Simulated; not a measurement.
`F[Si](Cl)(Cl)[O][GeH3]` + `C#[C][AlH][CH3]` → `C#[C][AlH][GeH3]` + `CO[Si](F)(Cl)Cl`  (redistribution)

Calculated with an electronic-structure code (gas phase, PBE0-D4/def2-TZVP geometries, no zero-point term in ΔE). CBS: MP2 limit from def2 TZ/QZ plus the TZ coupled-cluster correction, frozen cores. This one scheme is used for every species. Functionals use def2-TZVPP. For Ge outer-core shells are correlated without core-valence functions, which leaves a few kJ/mol of doubt a bond. Scalar relativity is left out up to krypton. One conformer a species, not always the lowest.

Q: Is it downhill or uphill in electronic energy at CCSD(T)/CBS, and by how much? (Best estimate.)

A: The calculation gave: Uphill: ΔE = +1.17 eV.

Q: What do these levels give: CAM-B3LYP-D4, ωB97M-V, PBE0, LC-ωPBE, SCS-MP2/def2-TZVPP, CCSD/CBS(def2)? (An estimate is asked.)

A: The calculation gave: CAM-B3LYP-D4 1.17, ωB97M-V 1.19, PBE0 1.03, LC-ωPBE 1.13, SCS-MP2/def2-TZVPP 1.27, CCSD/CBS(def2) 1.18 eV.

Largest T1 diagnostic among the species: 0.013.

Leaving LDA and LC-ωPBE aside and taking each functional with its dispersion term where it has one, the values, not all of them listed here, spread over 0.23 eV, from PBE-D4 to B97M-V. LDA lies −0.03 eV from PBE without D4. At CCSD(T), def2-SVP lies −0.13 eV from the extrapolated value and def2-TZVPP +0.00 eV.

Wall-clock times of runs on species here: PBE0-D4/def2-TZVP vibrational analysis (4 runs), 34 s to 3.4 min each. They ran on 2 to 4 threads of AMD EPYC 7R13 or Arm Neoverse V1 (where recorded), plus one NVIDIA H100 GPU for one of the runs. Some shared hosts and GPUs; development build.
